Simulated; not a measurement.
Computed with an electronic-structure code on PBE0-D4/def2-TZVP structures; ΔE is electronic, products minus reactants. CCSD(T)/CBS is the MP2 limit (def2-TZVPP, def2-QZVPP) plus CCSD(T) − MP2 in def2-TZVPP, frozen cores. Elements past krypton have def2 core potentials. For In, Sn outer-core shells are correlated without core-valence functions, which leaves a few kJ/mol of doubt a bond. Each species was taken in one conformer, which may not be the lowest.

Consider the redistribution: `CC(C)(C)[NH][Sn]([CH3])([CH3])[Cl]` + `[Cl][InH2]` → `[CH3][Sn]([CH3])([Cl])[Cl]` + `CC(C)(C)[NH][InH2]`.

`CC(C)(C)[NH][Sn]([CH3])([CH3])[Cl]`:

Z-matrix (Å, degrees):
```
C
C 1 1.522
H 1 1.093 2 110.8
H 1 1.092 2 110.4 3 -119.9
H 1 1.095 2 111.2 3 121.3
C 2 1.529 1 109.5 3 -177.6
C 2 1.527 1 109.4 3 62.2
N 2 1.464 1 109.2 3 -55.5
H 6 1.094 2 110.4 1 -180.0
H 6 1.092 2 110.6 1 60.4
H 6 1.094 2 111.3 1 -60.4
H 7 1.092 2 110.4 1 -58.9
H 7 1.093 2 111.2 1 62.0
H 7 1.094 2 110.5 1 -178.3
Sn 8 2.013 2 126.3 1 -37.8
H 8 1.013 2 110.1 1 -176.0
C 15 2.128 8 106.1 2 -162.6
Cl 15 2.373 8 110.7 2 -48.0
C 15 2.126 8 112.6 2 68.2
H 17 1.090 15 109.4 8 58.2
H 17 1.090 15 109.6 8 177.6
H 17 1.091 15 110.1 8 -62.1
H 19 1.090 15 109.6 8 44.0
H 19 1.090 15 109.4 8 164.1
H 19 1.089 15 109.4 8 -76.2
```

`[Cl][InH2]`:

```xyz
4

Cl   -0.805    1.797   -0.680
In    0.100   -0.224    0.085
H    -1.043   -1.177    0.916
H     1.748   -0.396   -0.321
```

`[CH3][Sn]([CH3])([Cl])[Cl]`:

Z-matrix (Å, degrees):
```
C
Sn 1 2.120
H 1 1.090 2 109.6
H 1 1.090 2 109.6 3 120.8
H 1 1.089 2 108.3 3 -119.6
C 2 2.121 1 121.7 3 -60.4
Cl 2 2.334 1 107.1 3 63.0
Cl 2 2.334 1 107.1 3 176.1
H 6 1.090 2 109.6 1 -60.2
H 6 1.089 2 108.3 1 -179.8
H 6 1.090 2 109.6 1 60.6
```

`CC(C)(C)[NH][InH2]`:

```xyz
18

C    -0.170   -0.309    1.742
C    -0.200    0.173    0.290
C    -1.443    1.039    0.073
C     1.044    1.001    0.011
N    -0.239   -0.972   -0.604
In    0.980   -1.640   -2.062
H    -0.162    0.531    2.443
H     0.718   -0.920    1.920
H    -1.050   -0.921    1.961
H    -1.474    1.403   -0.957
H    -1.455    1.898    0.748
H    -2.351    0.457    0.253
H     1.048    1.368   -1.020
H     1.085    1.866    0.676
H     1.952    0.412    0.167
H    -1.061   -1.535   -0.434
H     0.375   -3.082   -2.768
H     2.402   -0.771   -2.440
```

```json
{"species": "`CC(C)(C)[NH][Sn]([CH3])([CH3])[Cl]`", "CCSD(T)/def2-SVP energy (Eh)": "-964.96340"}
{"species": "`[Cl][InH2]`", "CCSD(T)/def2-SVP energy (Eh)": "-650.01135"}
{"species": "`[CH3][Sn]([CH3])([Cl])[Cl]`", "CCSD(T)/def2-SVP energy (Eh)": "-1212.07269"}
{"species": "`CC(C)(C)[NH][InH2]`", "CCSD(T)/def2-SVP energy (Eh)": "-402.89388"}
```

(1) Work out ΔE.

Largest T1 diagnostic among the species: 0.014.

Answers

(1) ΔE = (-1212.07269) + (-402.89388) − (-964.96340) − (-650.01135) = 0.00818 Eh = +21.5 kJ/mol. CCSD(T)/CBS gives +16.0 kJ/mol.

From BLYP to BHLYP (50 % exact exchange), in def2-TZVPP and without D4, ΔE moves by +11.9 kJ/mol. Leaving LDA and LC-ωPBE aside and taking each functional with its dispersion term where it has one, the values, not all of them listed here, spread over 9.8 kJ/mol, from B2PLYP to BHLYP-D4. In def2-TZVPP, CCSD(T) changes the Hartree–Fock value by −3.0 kJ/mol (the triples alone add −0.7 kJ/mol) and MP2 changes it by −4.3 kJ/mol.

Wall-clock times of runs on species here (4 to 25 atoms): PBE0-D4/def2-TZVPP single point (4 runs), 0.8 to 6.5 s each on 2 to 6 threads, plus one NVIDIA H100 GPU for 3 of the runs; BHLYP-D4/def2-TZVPP single point (4 runs), 0.85 to 5.5 s each on 2 to 6 threads, plus one NVIDIA H100 GPU for 3 of the runs; LC-wPBE/def2-TZVPP single point (4 runs), 0.8 to 9.5 s each on 2 to 6 threads, plus one NVIDIA H100 GPU for 3 of the runs; CCSD(T)/def2-QZVPP single point, 9 s on 4 threads; CCSD(T)/def2-TZVPP single point (4 runs), 2 to 87 s each on 2 to 6 threads, plus one NVIDIA H100 GPU for 3 of the runs; PBE0-D4/def2-TZVP vibrational analysis (2 runs), 5.5 s to 2.1 min each on 2 to 4 threads, plus one NVIDIA H100 GPU for one of the runs. They ran on AMD EPYC 7R13 or Arm Neoverse V1 (where recorded). Some hosts and some GPUs were shared, so the times are rough. The program was a development build.
